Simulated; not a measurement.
Two isomers of C3H10BN: A = `CCBNC`, B = `BNC(C)C`.

Gas-phase electronic energies from the program, PBE0-D4/def2-TZVP geometries. CCSD(T)/CBS adds triple-zeta CCSD(T) − MP2 to the extrapolated MP2 energy (def2 sets, frozen cores). Functionals use def2-TZVPP. B3LYP here is the variant with VWN-RPA as its local correlation; programs differ in this. Each species was taken in one conformer, which may not be the lowest.

Which isomer does CCSD(T)/CBS put lower? Give the gap. (Best estimate.)

The calculation gave: A, by 3.7 kcal/mol.

Give E(B) − E(A) in kcal/mol with PBE0-D4, B3LYP, PBE-D4, CCSD/def2-TZVPP, ωB97M-V, CCSD(T)/def2-TZVPP, HF/def2-TZVPP. (An estimate is asked.)

The calculation gave: PBE0-D4 5.0, B3LYP 5.2, PBE-D4 5.1, CCSD/def2-TZVPP 3.8, ωB97M-V 4.3, CCSD(T)/def2-TZVPP 3.6, HF/def2-TZVPP 4.2. None reverses the order clearly.

Largest T1 diagnostic: 0.011.

Wall times of runs on species here (15 atoms): PBE-D4/def2-TZVPP single point (2 runs), 2.5 to 3.1 s each; CCSD(T)/def2-TZVPP single point (2 runs), 11 to 14 min each. They ran on 4 threads of Arm Neoverse V1 or Arm Neoverse V2. The hosts were shared, and the program was a development build.
